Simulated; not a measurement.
Rn79+, configuration [He] 2s2 2p3.

Calculated with a radial shooting solver on a logarithmic mesh with Libxc functionals: Dirac Kohn-Sham, exchange-only PBE, spin-unpolarised, spherical densities, finite nucleus; open shells fill j = l - 1/2 first; Fermi nuclear charge, rms radius 5.6915 fm.

Energy parts (eV):
total: -356247.03
kinetic: 456391.15
electron-nucleus: -824530.99
Hartree: 15345.67
exchange: -3452.86

Orbitals (lengths in bohr, moments of r in powers of bohr; r(max) is where P^2 peaks):
orbital  occ.  eigenvalue (eV)  <1/r>    r(max)  small-component weight
1s1/2       2        -107597.3  109.3  0.009118                1.09e-01
2s1/2       2        -26177.25  28.07   0.05283                2.67e-02
2p1/2       2        -25755.38  27.95   0.03810                2.66e-02
2p3/2       1        -22814.29  21.73   0.04596                2.34e-02

The highest occupied level is 2p3/2 at -22814 eV. Summed over all electrons, <r^2> = 0.01977 bohr^2, which gives a Langevin (diamagnetic) susceptibility term of -0.0157 x 10^-6 cm^3/mol.

The calculation behind this took 0.03 s of wall time on one thread (processor not recorded).
